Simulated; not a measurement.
C10H11BOs (relaxed from a model of OsCp(C5H4BH2), whose bonding it doesn't keep) was relaxed with r2SCAN-D4 (def2-SVP) in these states: neutral singlet, neutral triplet. The geometries follow in no particular order.

In the def2 sets Os takes a core potential; there is no spin–orbit coupling.

A:

Cartesian coordinates in Å:
```
Os -0.0910 0.1711 -0.0610
C -1.0427 0.5600 -2.0309
C -1.7171 -0.5379 -1.3994
C -0.7619 -1.5880 -1.2071
C 0.5060 -1.1376 -1.7330
C 0.3262 0.1873 -2.2459
H -1.4922 1.5171 -2.2962
H -2.7687 -0.5660 -1.1140
H -0.9595 -2.5624 -0.7617
H 1.4309 -1.7129 -1.7520
H 1.0932 0.8049 -2.7130
C 0.8337 -0.1087 1.8733
B 1.2038 -1.5358 1.4608
C -0.5615 0.2616 2.0712
C -0.7766 1.5669 1.5295
C 0.4732 2.0428 1.0015
C 1.4600 1.0315 1.2171
H 2.2900 -1.7572 0.9696
H 0.4613 -2.4536 1.7372
H -1.3197 -0.3771 2.5256
H -1.7222 2.1097 1.5064
H 0.6295 3.0050 0.5125
H 2.5052 1.0792 0.9096
```

B:

```xyz
23

Os    0.0973    0.0368    0.1515
C    -0.8681    2.2417    0.2600
C     0.0573    2.2445   -0.8037
C     1.3472    1.8763   -0.2817
C     1.2135    1.6983    1.1379
C    -0.1716    1.8884    1.4657
H    -1.9408    2.4210    0.1775
H    -0.1746    2.4225   -1.8545
H     2.2746    1.8152   -0.8509
H     2.0192    1.4764    1.8368
H    -0.6129    1.8239    2.4603
C     0.2123   -2.0317    0.1161
B     1.3251   -1.6300    1.1207
C     0.3417   -1.6593   -1.2945
C    -0.9774   -1.5243   -1.8778
C    -1.9111   -1.5954   -0.8517
C    -1.2056   -1.7860    0.3954
H     1.0758   -1.6259    2.3142
H     2.4865   -1.6140    0.7607
H     1.2739   -1.7226   -1.8588
H    -1.1886   -1.3288   -2.9310
H    -2.9909   -1.4692   -0.9542
H    -1.6831   -1.9578    1.3620
```

Judge from the bond lengths which geometry belongs to which state (an estimate).

A is the neutral singlet (Os1–C15 2.224 Å, Os1–C16 2.225 Å, Os1–B13 2.628 Å); B is the neutral triplet (Os1–C15 2.777 Å, Os1–C16 2.776 Å, Os1–B13 2.286 Å).

Timing: of two timed runs behind this (r2SCAN-D4/def2-SVP relaxation; inputs of 23 atoms), the shorter took 47 s of wall time and the longer 2.5 min, on one NVIDIA H100 GPU, with 2 threads of AMD EPYC 7R13. Launch command: `dft run in.yaml --threads 2 --pin off --events-out ev --progress --plain --max-ram 32768MiB --backend cuda --devices 0, --max-vram 18GiB`. The hosts and some GPUs were shared, and the program was a development build.
